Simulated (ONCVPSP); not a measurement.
How hard is this lithium ONCV potential?

* Element: lithium
* Generator: ONCVPSP 4.0.1
* Type: optimised norm-conserving Vanderbilt (ONCV)
* Functional: PW91
* Relativity: scalar-relativistic
* Frozen core: [He]
* Valence charge: 1
* Reference configuration: 2s0.5 2p0.5
* Partial waves: 2s: rc 2.30 bohr, ncon 4, nbas 8, qcut 2.5 1/bohr, local; 2p: rc 4.00 bohr, ncon 5, nbas 8, qcut 2.2 1/bohr, 2 projectors, debl 1.4 Ha; d scattering state at 0.09 Ha: rc 4.20 bohr, ncon 4, nbas 9, qcut 2 1/bohr, 2 projectors, debl 0.8 Ha
* Local potential: the s channel
* Core correction: Teter function, fcfact 4.5, rcfact 1.35

Question: For each optimised wave give the share of its norm inside rc, the residual kinetic energy above qcut (Ha) and the cutoffs (Ha) for errors of 10, 1, 0.1 and 0.01 mHa per electron.

Answer:

```
         wave  norm inside rc  residual KE  10 mHa  1 mHa  0.1 mHa  0.01 mHa
           2s           0.158      2.0e-04     0.4    2.1      3.9      17.2
           2p           0.397      2.2e-04     0.8    1.8      3.1      10.3
p projector 2           0.296      1.1e-01     4.0   13.2     15.9      17.6
d projector 1           0.185      1.2e-05     0.4    0.8      1.4       2.2
d projector 2           0.279      2.7e-03     1.7    2.6      8.5      20.3
```

The occupied waves need 2.1 Ha and 3.9 Ha for 1 and 0.1 mHa. The cutoffs count occupied waves only; projector 2 of the p channel, the hardest unoccupied one, needs 13 Ha at the loose tolerance.

The ONCVPSP run behind this took 3.9 s (wall time) on one thread (processor not recorded).
